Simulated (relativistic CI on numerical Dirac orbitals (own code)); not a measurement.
# Energy levels of Mt¹⁰⁰⁺

Calculated at this level of theory: Dirac-Coulomb-Breit CI, KLI orbitals optimised for each configuration, a model potential for QED, unscaled Slater integrals (own radial code, finite nucleus).

CI space (outside the closed core 1s2): 2s2.2p5, 2s.2p6, 2s2.2p4.3s, 2s2.2p4.3p, 2s2.2p4.3d, 2p6.3s, 2p6.3p, 2s.2p5.3s, 2p6.3d, 2s2.2p4.4s, 2s.2p5.3p, 2s2.2p4.4p, 2s2.2p3.3s2, 2s2.2p4.4d, 2s.2p5.3d, 2s2.2p4.4f. Levels of other configurations are missing.

The lowest level is 2s2.2p5 2P°_3/2, with 100 % of that term; Hund's rules for 2s2.2p5 give 2P° with J = 3/2, in agreement.

| No. | Configuration | Term | J | E (eV) | % | Landé g |
| --- | --- | --- | --- | --- | --- | --- |
| 1 | 2s2.2p5 | 2P° | 3/2 | 0.0 | 100 | 1.253 |
| 2 | 2s2.2p5 | 2P° | 1/2 | 9469.1 | 100 | 0.536 |
| 3 | 2s.2p6 | 2S | 1/2 | 10352.3 | 100 | 1.874 |
| 4 | 2p4(3P).3s | 4P | 5/2 | 17675.6 | 67 | 1.393 |
| 5 | 2p4(3P).3s | 2P | 3/2 | 17696.0 | 56 | 1.114 |
| 6 | 2p4(1S).3s | 2S | 1/2 | 17797.3 | 66 | 1.952 |
| 7 | 2p4(3P).3p | 2D° | 5/2 | 17928.3 | 37 | 1.127 |
| 8 | 2p4(3P).3p | 4P° | 3/2 | 17931.2 | 30 | 1.383 |
| 9 | 2p4(1S).3p | 2P° | 1/2 | 18042.8 | 74 | 0.614 |
| 10 | 2p4(3P).3p | 4D° | 7/2 | 20645.4 | 67 | 1.273 |
| 11 | 2p4(3P).3p | 2D° | 5/2 | 20647.0 | 52 | 1.271 |
| 12 | 2p4(1D).3p | 2P° | 1/2 | 20649.2 | 52 | 1.207 |
| 13 | 2p4(3P).3p | 2P° | 3/2 | 20736.5 | 49 | 1.267 |
| 14 | 2p4(1S).3p | 2P° | 3/2 | 20784.9 | 72 | 1.294 |
| 15 | 2p4(3P).3d | 2F | 7/2 | 20880.1 | 39 | 1.045 |
| 16 | 2p4(3P).3d | 4D | 5/2 | 20885.4 | 30 | 1.082 |
| 17 | 2p4(3P).3d | 4D | 3/2 | 20887.4 | 31 | 1.143 |
| 18 | 2p4(3P).3d | 4P | 1/2 | 20893.7 | 54 | 1.709 |
| 19 | 2p4(1S).3d | 2D | 3/2 | 21000.8 | 70 | 0.777 |
| 20 | 2p4(3P).3d | 4F | 9/2 | 21402.3 | 67 | 1.206 |
| 21 | 2p4(1D).3d | 2F | 7/2 | 21403.8 | 50 | 1.203 |
| 22 | 2p4(3P).3d | 2P | 1/2 | 21428.5 | 65 | 1.088 |
| 23 | 2p4(3P).3d | 2D | 5/2 | 21464.8 | 53 | 1.188 |
| 24 | 2p4(3P).3d | 2P | 3/2 | 21466.0 | 47 | 1.180 |
| 25 | 2p4(1S).3d | 2D | 5/2 | 21539.4 | 70 | 1.168 |
| 26 | 2p4(3P).4s | 4P | 5/2 | 26748.1 | 67 | 1.398 |
| 27 | 2p4(3P).4s | 2P | 3/2 | 26754.7 | 56 | 1.110 |
| 28 | 2p4(3P).4p | 2D° | 5/2 | 26849.0 | 37 | 1.131 |
| 29 | 2p4(3P).4p | 4P° | 3/2 | 26850.3 | 30 | 1.378 |
| 30 | 2p4(1S).4s | 2S | 1/2 | 26865.6 | 66 | 1.974 |

Energies count from the lowest computed level; ° marks odd parity. Percentages are summed over parent terms; the parents shown are those of the largest component, closed shells are left out there.

The mean weight of the leading LS term, summed over parents, in these 30 levels is 58 %, and that of the leading jj configuration (from the same eigenvectors) 100 %, so jj coupling describes them better and the LS labels are nominal.

At this charge energies of transitions that change n are usually good to better than 1 %, and those within a shell (Δn = 0) to a few per cent.

LS names give the leading component of a level, which can be under half, so a name can repeat, a term be missing and a line seem to break the LS rules.

Time and hardware: the calculation behind this took 0.44 s of wall time on one thread (processor not recorded).
